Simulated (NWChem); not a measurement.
```
                      SMILES   formula  geometry optimised at
-  -------------------------  --------  ---------------------
A          [Al]([I])([I])[F]     AlI2F    PBE-D3(BJ)/def2-SVP
B  [Cl][Mo]([Cl])(=[NH])=[S]  MoNHSCl2          PBE0/def2-SVP
C  [NH]=[W](=[NH])([OH])[Cl]  WN2H3OCl          PBE0/def2-SVP
D      [Al]([Cl])([Cl])[NH2]  AlNH2Cl2          PBE0/def2-SVP
```

Q: Rank by dipole moment, lowest first, as NWChem gives it at LDA (Slater exchange, PW92)/def2-SVP; def2 core potentials past Kr. Flexible species stand in one conformer each, which need not be the lowest.

A: A (0.93 D), B (1.89 D), D (2.63 D), C (3.47 D)
